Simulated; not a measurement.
Problem. Coherent X-ray form factor from a spherical all-electron density. All-electron calculation, scalar-relativistic Kohn-Sham, BLYP, spin-polarised, spherical densities, point nucleus. Program: a radial shooting solver on a logarithmic mesh with Libxc functionals.

sin(theta)/lambda (1/angstrom),f0 (electrons)
0.05,98.827
0.1,95.710
0.15,91.440
0.2,86.647
0.25,81.725
0.3,76.929
0.4,68.269
0.5,61.100
0.6,55.225
0.8,46.208
1,39.597
1.25,33.347
1.5,28.330
2,20.625

The species is in the configuration that NIST lists as its ground one. Which atom or ion scatters so?

Solution. The mendelevium ion Md+, [Rn] 5f13 7s1. Extrapolating in s^2 from the first two rows gives f0(0) = 99.9, near the electron count 100; among species with that count, the fall with angle is slower the higher Z, and the table is that of Z = 101; from so few rows the species is fixed only to a neighbour or two.

The run behind this took 0.4 s of wall time on one thread (processor not recorded).
